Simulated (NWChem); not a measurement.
```
              SMILES  formula  geometry optimised at
-  -----------------  -------  ---------------------
A       O[Si](F)(F)F   SiHOF3          PBE0/def2-SVP
B         O[SiH](F)F  SiH2OF2          PBE0/def2-SVP
C           FB(Br)Br    BBr2F          PBE0/def2-SVP
D  [F][Bi]([Br])[Br]   BiBr2F          PBE0/def2-SVP
```

Task: Rank by vertical ionisation energy (ΔSCF), lowest first, as NWChem gives it at B3LYP/def2-SVP; def2 core potentials past Kr. Flexible species stand in one conformer each, which need not be the lowest.

Result: D (10.29 eV), C (10.74 eV), B (12.90 eV), A (13.40 eV)
